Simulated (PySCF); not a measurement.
## From orbital energies to excitation energies

Compound: 1-ethyl-1,4-cyclohexadiene, C8H12.
Numbering: `[CH3:1][CH2:2][C:3]1=[CH:4][CH2:5][CH:6]=[CH:7][CH2:8]1` (hydrogens: H9, H10, H11 on C1; H12, H13 on C2; H14 on C4; H15, H16 on C5; H17 on C6; H18 on C7; H19, H20 on C8)

Theory: TDDFT PBE0/def2-SVPD, vertical, gas phase, core orbitals frozen in the response (PySCF 2.14.0, density-fitted response routines). Isolated species at its GFN2-xTB geometry (one conformer only). Torsions of this conformer, `[CH3:1][CH2:2][C:3]1=[CH:4][CH2:5][CH:6]=[CH:7][CH2:8]1`: C1–C2–C3–C4 111°.

Orbital energies (eV): HOMO-3 -9.33, HOMO-2 -8.60, HOMO-1 -7.26, HOMO -6.56, LUMO 0.48, LUMO+1 0.74, LUMO+2 0.97.

Question: Among the lowest singlets, which states do these configurations lead, and at what energies: HOMO→LUMO+1, HOMO→LUMO?

Answer: 

```tsv
state	leading configuration	weight	Δε (eV)	E (eV)	E − Δε (eV)	f	other configurations
S1	HOMO→LUMO	0.93	7.05	5.92	-1.13	0.0044	–
S2	HOMO→LUMO+1	0.89	7.30	6.22	-1.08	0.010	–
```

E − Δε runs from -1.13 to -1.08 eV. Among themselves, these states come in the order of their orbital differences. Δε is the difference of the two orbital energies.

H and L stand for HOMO and LUMO. The other states: S3 6.47 eV, f 0.023, H→L+2 (60%), H-1→L (37%); S4 6.79 eV, f 0.018, H-1→L+1 (44%), H→L+3 (25%), H→L+4 (12%); S5 6.87 eV, f 0.0009, H→L+3 (63%), H→L+4 (26%); S6 7.12 eV, f 0.0036, H→L+4 (48%), H-1→L+1 (29%).

Triplets (Tamm–Dancoff): T1 4.32 eV, H→L (64%), H-1→L+2 (14%), H→L+2 (10%); T2 4.42 eV, H-1→L (45%), H→L+2 (25%).

Summed over the main configurations (up to three a state, each over 8%) of all 6 singlets, the electron leaves HOMO with weight 4.15 and HOMO-1 with weight 1.10.

Hardware: one thread, Intel Xeon 6975P-C (x86_64), no GPU, shared host with 192 logical CPUs at a one-minute load of 64. Cost: 36 s of wall time, 1.1 GiB resident at most.
